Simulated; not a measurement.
Cf XXVII, 72 electrons, occupied as [Xe] 4f14 5d4.

All-electron calculation, non-relativistic Kohn-Sham, r2SCAN, spin-polarised, spherical densities, point nucleus; open shells are filled with parallel spins first (spin-orbit coupling, left out, can overturn this in heavy ions); meta-GGA in the generalised Kohn-Sham scheme; relativity is left out, which matters for an element this heavy. Program: a radial shooting solver on a logarithmic mesh with Libxc functionals.

Energy parts (hartree):
part                       energy
total                 -29560.5763
kinetic                29556.1183
electron-nucleus      -68304.6147
Hartree                 9644.0415
exchange-correlation    -456.1214

Orbitals (lengths in bohr, moments of r in powers of bohr):
| orbital | occ. | eigenvalue (hartree) | <r^4> | <r> |
|---|---|---|---|---|
| 1s up | 1 | -4238.537 | 2.543e-07 | 0.01543 |
| 1s down | 1 | -4238.536 | 2.543e-07 | 0.01543 |
| 2s up | 1 | -766.5536 | 0.00003936 | 0.06439 |
| 2s down | 1 | -766.4655 | 0.00003936 | 0.06439 |
| 2p up | 3 | -743.7711 | 0.00002432 | 0.05427 |
| 2p down | 3 | -743.7066 | 0.00002432 | 0.05427 |
| 3s up | 1 | -215.8634 | 0.001236 | 0.1593 |
| 3s down | 1 | -215.8406 | 0.001235 | 0.1593 |
| 3p up | 3 | -204.6196 | 0.001065 | 0.1509 |
| 3p down | 3 | -204.5960 | 0.001064 | 0.1509 |
| 3d up | 5 | -183.6723 | 0.0006703 | 0.1304 |
| 3d down | 5 | -183.6216 | 0.0006702 | 0.1304 |
| 4s up | 1 | -74.04335 | 0.02214 | 0.3341 |
| 4s down | 1 | -74.01226 | 0.02207 | 0.3340 |
| 4p up | 3 | -68.69725 | 0.02238 | 0.3322 |
| 4p down | 3 | -68.65586 | 0.02231 | 0.3322 |
| 4d up | 5 | -58.73111 | 0.02223 | 0.3256 |
| 4d down | 5 | -58.66798 | 0.02214 | 0.3255 |
| 4f up | 7 | -44.91125 | 0.01985 | 0.3063 |
| 4f down | 7 | -44.84315 | 0.01969 | 0.3060 |
| 5s up | 1 | -33.22258 | 0.2809 | 0.6412 |
| 5s down | 1 | -32.89987 | 0.2812 | 0.6409 |
| 5p up | 3 | -30.89825 | 0.3095 | 0.6545 |
| 5p down | 3 | -30.57343 | 0.3097 | 0.6542 |
| 5d up | 4 | -26.68890 | 0.3771 | 0.6823 |
| 5d down | 0 | -26.35942 | 0.3771 | 0.6817 |

The highest occupied level is 5d up at -726.24 eV. The spin density at the nucleus is -4.371 e/bohr^3 (1s -0.060, 2s -2.740, 3s -2.834, 4s 3.382, 5s -2.119). For comparison, the ionisation energy in NIST's Atomic Spectra Database is 744 eV (theoretical). In exact Kohn-Sham theory the highest level is minus the ionisation energy, but local and semilocal functionals leave it too shallow, through self-interaction and a potential that decays too fast; potentials with the right tail come closer. Virial ratio -V/T = 2.00015.

The calculation behind this needed 0.19 s of wall time on one thread (processor not recorded).
